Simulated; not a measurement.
Isoelectronic series with 73 electrons, each ion in its NIST ground configuration. Method: scalar-relativistic Kohn-Sham, LDA (Slater exchange, Perdew-Wang correlation), spin-polarised, spherical densities, finite nucleus; open shells are filled with parallel spins first (spin-orbit coupling, left out, can overturn this in heavy ions); Fermi nuclear charge, rms radius of each element as measured or else 0.836 A^(1/3) + 0.57 fm; computed with a radial shooting solver on a logarithmic mesh with Libxc functionals. Total energies (hartree) and mean radii <r> (bohr) (* marks an orbital that is empty in some or all of the ions):

ion        configuration  E (hartree)  5d down*   5d up  6s down*  6s up*
Ta     [Xe] 4f14 5d3 6s2  -15593.1192     2.341   2.211     3.392   3.221
Pt5+       [Xe] 4f14 5d5  -18393.3956     1.384   1.379     2.124   2.078
Bi10+      [Xe] 4f14 5d5  -21484.2222     1.071   1.070     1.615   1.595
Ra15+      [Xe] 4f14 5d5  -24879.1654    0.8942  0.8939     1.328   1.317
Np20+      [Xe] 4f14 5d5  -28597.1902    0.7739  0.7739     1.134   1.127
Cf25+      [Xe] 4f14 5d5  -32660.2268    0.6849  0.6849    0.9917  0.9866
Lr30+      [Xe] 4f14 5d5  -37096.7284    0.6155  0.6156    0.8802  0.8764
Hs35+      [Xe] 4f14 5d5  -41943.8531    0.5595  0.5597    0.7897  0.7868

5d down drops below 6s down between Ta and Pt5+. 5d up drops below 6s up between Ta and Pt5+.

Time and hardware: 8 timed runs behind this needed 0.27 to 0.38 s of wall time each (median 0.29 s), on one thread (processor not recorded).
